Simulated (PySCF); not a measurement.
**The 13-electron isoelectronic series, spin-free X2C**

Calculated with PySCF 2.14 from differences of total energies of unrestricted determinants, without spin-orbit coupling. Each ion has its own even-tempered basis scaled to its charge (17s12p4d4f for the first); frozen: 1s2. Ionisation energies in eV.

```csv
ion,configuration,UHF,LDA,PBE,PBE0,r2SCAN,MP2 (outer shells),CCSD (outer shells),"NIST (with spin-orbit, Breit and QED)"
Rn⁷³⁺,[Ne] 3s2 3p1 (2P),9256.0,9257.1,9259.7,9259.1,9259.0,9256.8,9256.9,9780 ± 90 (t)
Fr⁷⁴⁺,[Ne] 3s2 3p1 (2P),9513.2,9514.3,9516.9,9516.3,9516.2,9513.9,9514.0,10070 ± 90 (t)
Ra⁷⁵⁺,[Ne] 3s2 3p1 (2P),9774.5,9775.6,9778.2,9777.6,9777.6,9775.3,n/a,10360 ± 100 (t)
Ac⁷⁶⁺,[Ne] 3s2 3p1 (2P),10039.8,10040.9,10043.6,10043.0,10042.9,10040.7,10040.7,10660 ± 110 (t)
Th⁷⁷⁺,[Ne] 3s2 3p1 (2P),10309.4,10310.4,10313.2,10312.5,10312.5,10310.2,10310.2,10970 ± 120 (t)
Pa⁷⁸⁺,[Ne] 3s2 3p1 (2P),10583.2,10584.1,10587.0,10586.3,10586.3,10584.0,10584.0,11290 ± 120 (t)
U⁷⁹⁺,[Ne] 3s2 3p1 (2P),10861.1,10862.0,10864.9,10864.3,10864.3,10862.0,10862.0,11600 ± 140 (t)
Np⁸⁰⁺,[Ne] 3s2 3p1 (2P),11143.3,11144.1,11147.1,11146.5,11146.5,11144.1,11144.1,11930 ± 150 (t)
Pu⁸¹⁺,[Ne] 3s2 3p1 (2P),11429.9,11430.7,11433.7,11433.1,11433.1,11430.7,11430.8,12260 ± 160 (t)
Am⁸²⁺,[Ne] 3s2 3p1 (2P),11720.7,11721.4,11724.6,11723.9,11724.0,11721.6,11721.6,12600 ± 170 (t)
```

Each ion has its own basis, so a series isn't perfectly smooth.

NIST values marked (s) are semi-empirical, (t) theoretical. Open shells are high-spin determinants of the terms that Hund's rules give.

Spin-orbit coupling of the open shells is absent from the calculated values and included in NIST's; it grows fast with Z.
